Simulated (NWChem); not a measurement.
```csv
,SMILES,formula,geometry optimised at
A,C=C[SiH3],C2H6Si,PBE0/def2-SVP
B,C=C=CCl,C3H3Cl,PBE0/def2-SVP
C,N[Si]F,"SiNH2F, singlet",PBE0/def2-SVP
D,F[Si](S)(F)F,SiHSF3,PBE0/def2-SVP
```

Question: Rank by solvation free energy in water, lowest first, as NWChem gives it at PBE0/def2-SVP with SMD on gas-phase geometries. Flexible species stand in one conformer each, which need not be the lowest.

Answer: C (-3.0 kcal/mol), D (-0.9 kcal/mol), B (0.3 kcal/mol), A (2.5 kcal/mol)
